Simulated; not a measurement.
U, 92 electrons, occupied as [Rn] 5f3 6d1 7s2 (the NIST ground configuration).

Calculated with a radial shooting solver on a logarithmic mesh with Libxc functionals: Dirac Kohn-Sham, PBE, spin-unpolarised, spherical densities, finite nucleus; open shells fill j = l - 1/2 first; Fermi nuclear charge, rms radius 5.8571 fm.

Energy parts (eV):
part                       energy
total                  -763685.36
kinetic                 933788.23
electron-nucleus      -1969459.00
Hartree                 285003.42
exchange-correlation    -13018.01

Orbitals (lengths in bohr, moments of r in powers of bohr):
| orbital | occ. | eigenvalue (eV) | <1/r> |
|---|---|---|---|
| 1s1/2 | 2 | -115644.9 | 122.4 |
| 2s1/2 | 2 | -21599.43 | 30.96 |
| 2p1/2 | 2 | -20850.28 | 30.95 |
| 2p3/2 | 4 | -17023.60 | 22.79 |
| 3s1/2 | 2 | -5451.955 | 11.27 |
| 3p1/2 | 2 | -5106.200 | 11.19 |
| 3p3/2 | 4 | -4224.584 | 9.030 |
| 3d3/2 | 4 | -3668.541 | 8.934 |
| 3d5/2 | 6 | -3489.601 | 8.498 |
| 4s1/2 | 2 | -1388.513 | 4.831 |
| 4p1/2 | 2 | -1231.732 | 4.724 |
| 4p3/2 | 4 | -1001.916 | 3.983 |
| 4d3/2 | 4 | -749.9482 | 3.802 |
| 4d5/2 | 6 | -707.6630 | 3.650 |
| 4f5/2 | 6 | -376.6216 | 3.382 |
| 4f7/2 | 8 | -365.6076 | 3.325 |
| 5s1/2 | 2 | -307.7691 | 2.141 |
| 5p1/2 | 2 | -246.8014 | 2.030 |
| 5p3/2 | 4 | -192.5221 | 1.756 |
| 5d3/2 | 4 | -102.8361 | 1.533 |
| 5d5/2 | 6 | -94.7873 | 1.476 |
| 5f5/2 | 3 | -3.3796 | 0.9151 |
| 5f7/2 | 0 | -2.5600 | 0.8859 |
| 6s1/2 | 2 | -47.1957 | 0.9016 |
| 6p1/2 | 2 | -29.6274 | 0.7966 |
| 6p3/2 | 4 | -20.8160 | 0.6805 |
| 6d3/2 | 1 | -2.5243 | 0.4091 |
| 6d5/2 | 0 | -2.0451 | 0.3813 |
| 7s1/2 | 2 | -4.1656 | 0.3068 |

The highest occupied level is 6d3/2 at -2.524 eV. The configuration is held as typed, so some empty levels lie below it. The density falls to 0.001 e/bohr^3 at r = 5.37 bohr.

Cost: the calculation behind this took 0.21 s of wall time on one thread of Intel Xeon Platinum 8559C. The host was shared, so the time is rough.
